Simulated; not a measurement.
Calculated with an electronic-structure code (gas phase, PBE0-D4/def2-TZVP geometries, no zero-point term in ΔE). CBS: MP2 limit from def2 TZ/QZ plus the TZ coupled-cluster correction, frozen cores. Functionals use def2-TZVPP. B3LYP here is the variant with VWN-RPA as its local correlation; programs differ in this. Each species was taken in one conformer, which may not be the lowest.

`NC(O)(F)O[SiH3]` → `NC(O)(F)[SiH2]O`  (isomerisation)

Is it downhill or uphill in electronic energy at CCSD(T)/CBS, and by how much? (Estimate.)

The calculation gave: Uphill: ΔE = +0.04 eV.

What do these levels give: PBE-D4, r2SCAN-D4, PBE0-D4, B3LYP-D4, ωB97X-V, PBE0, HF/def2-TZVPP, CCSD(T)/def2-TZVPP, HF/def2-QZVPP, SCS-MP2/def2-QZVPP, MP2/CBS(def2), CCSD/CBS(def2)? (Best estimate.)

The program gave: PBE-D4 -0.03, r2SCAN-D4 0.08, PBE0-D4 0.06, B3LYP-D4 0.04, ωB97X-V 0.12, PBE0 0.07, HF/def2-TZVPP 0.33, CCSD(T)/def2-TZVPP 0.11, HF/def2-QZVPP 0.33, SCS-MP2/def2-QZVPP 0.06, MP2/CBS(def2) 0.00, CCSD/CBS(def2) 0.06 eV.

Largest T1 diagnostic among the species: 0.012.

In def2-TZVPP, CCSD(T) changes the Hartree–Fock value by −0.22 eV (the triples alone add −0.02 eV) and MP2 changes it by −0.26 eV. From PBE to PBE0 (25 % exact exchange), in def2-TZVPP and without D4, ΔE moves by +0.10 eV.

Wall-clock times of runs on species here (12 atoms): PBE-D4/def2-TZVPP single point (2 runs), 4.5 to 6 s each; r2SCAN-D4/def2-TZVPP single point (2 runs), 8 to 9.5 s each; MP2/def2-QZVPP single point (2 runs), 43 to 59 s each; CCSD(T)/def2-TZVPP single point (2 runs), 7.6 to 8.2 min each. They ran on 4 threads of Arm Neoverse V1 or Intel Xeon at 2.5 GHz. The hosts were shared, and the program was a development build.
